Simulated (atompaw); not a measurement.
Pseudopotential generation for Ba: PAW (atompaw), PBEsol, scalar-relativistic.

```json
{
 "Element": "Ba",
 "Generator": "atompaw 4.2.0.5",
 "Type": "PAW",
 "Functional": "PBEsol",
 "Relativity": "scalar-relativistic",
 "Frozen core": "[Kr] 4d10",
 "Valence charge": "10",
 "Reference configuration": "5s2 5p6 5d0 6s1.75 6p0.25",
 "Partial waves": "5s (bound): rc 2.00 bohr; 6s (bound): rc 2.85 bohr; 5p (bound): rc 2.95 bohr; 6p (bound): rc 3.00 bohr; 5d (bound, empty): rc 3.00 bohr; 5d channel at 0.3 Ry: rc 3.00 bohr; 4f channel at 0.15 Ry: rc 3.00 bohr; 4f channel at 2.9 Ry: rc 3.00 bohr",
 "Local potential": "ultrasoft scheme with l = 4 at 0 Ry, radius 2.40 bohr",
 "Core correction": "smooth core density matched at 1.70 bohr",
 "Augmentation charge": "sinc compensation charge, radius 1.66 bohr; PAW radius 3.00 bohr; waves and projectors: custom polynom2 7 10 vanderbiltortho"
}
```

All-electron outer shells of the reference configuration (PBEsol, scalar-relativistic, ld1.x):

```
shell  level (eV)  outermost node (bohr)  outermost maximum (bohr)
   4p     -181.08                   0.35                      0.65
   4d      -89.91                   0.32                      0.70
   5s      -34.00                   0.80                      1.47
   5p      -19.03                   0.86                      1.67
   6s       -3.40                   1.96                      4.10
   5d       -2.24                   1.00                      2.46
   6p       -1.37                   2.36                      5.40
```

Results:

| Quantity | Value |
| --- | --- |
| Cutoffs needed | 21 Ry and 45 Ry (the cutoffs (Ry, on a coarse ladder) from which the occupation-weighted sum of valence levels, in a spherical-Bessel basis at the reference potential, stays within 10 and 1 mRy of its value at 400 Ry) |
| Ghost test | no extra level below or beside the all-electron valence levels (s, p, d, f tested) (spherical-Bessel basis up to 400 Ry, 20 bohr box) |
| Lowest eigenvalue of the overlap operator | 0.37 (s channel) |
| Overlap eigenvalues printed by atompaw (projector basis) | 0.284, 0.375, 0.429, 2.49, 533, 6.17e+03, 1.91e+04, 3.14e+06 |
| Share of each valence orbital outside the PAW sphere | 5s 2 %, 6s 89 %, 5p 7 %, 6p 96 %, 5d 54 % |

Generation and tests took about 7.2 s on one core of a shared server CPU.
